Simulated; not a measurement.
BH5S2Si. The species carries charge 0 and has multiplicity 1. The bonds changed during the relaxation, so this is another structure than the one it started from.

Z-matrix (Å, degrees):
```
Si
B 1 2.008
H 1 1.492 2 112.9
H 1 1.493 2 110.6 3 120.6
H 1 1.491 2 110.6 3 -120.4
S 2 1.903 1 116.9 3 -162.9
S 2 1.976 1 111.9 3 -92.4
H 2 1.196 1 123.4 3 42.3
H 7 1.352 2 98.3 1 152.8
```

Task: List the harmonic frequencies (cm⁻¹, unscaled) at PBE0-D4/def2-TZVP. (An estimate is asked.)

Result: the program gave: 115, 144, 163, 381, 463, 531, 562, 589, 695, 773, 824, 892, 894, 940, 944, 1001, 2193, 2199, 2204, 2603, 2628.

Task: Is this a minimum?

Result: Yes, all 21 modes are real.

Task: Give the ideal-gas thermochemistry at 298.15 K and 1 bar (rigid rotor, harmonic oscillator; point group C1, symmetry number 1).

Result: Zero-point energy 130.0 kJ/mol; H(298) − E = 149.5 kJ/mol; entropy 335.8 J/(mol·K), of which translation 167.3, rotation 113.4, vibration 55.1; G(298) − E = 49.3 kJ/mol.

Wall times of runs on this molecule (9 atoms): PBE0-D4/def2-TZVP relaxation, 54 s; PBE0-D4/def2-TZVP vibrational analysis, 4.9 min. They ran on 2 threads of Arm Neoverse N1. The hosts were shared with other jobs. The program was a development build.
